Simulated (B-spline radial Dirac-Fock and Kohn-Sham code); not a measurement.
Relativistic shifts of the levels of Ds⁸⁸⁺

System: Ds⁸⁸⁺, [Ar] 3d4 (predicted ground configuration).

Both columns are ΔSCF binding energies of the configuration average from a radial finite-basis atomic code: non-relativistic Hartree-Fock with a point nucleus, and Dirac-Fock with a finite nucleus and the Coulomb interaction alone, averaged over the two j levels with weights 2j+1.

```
shell  Hartree-Fock (eV)  Dirac-Fock (eV)  shift (eV)  shift (%)
   1s           154081.1         191259.5   +37178.35     +24.13
   2s            33973.3          44954.7   +10981.32     +32.32
   2p            33298.9          37361.7    +4062.79     +12.20
   3s            13800.3          17088.8    +3288.48     +23.83
   3p            13493.5          14921.1    +1427.62     +10.58
   3d            13038.0          13245.1     +207.13      +1.59
```

Relativity binds 1s, 2s, 2p, 3s, 3p, 3d more strongly, among those listed most of all 2s in relative terms.

Values without a named source are computed, but for edge energies of neutral atoms, which are taken from tables.
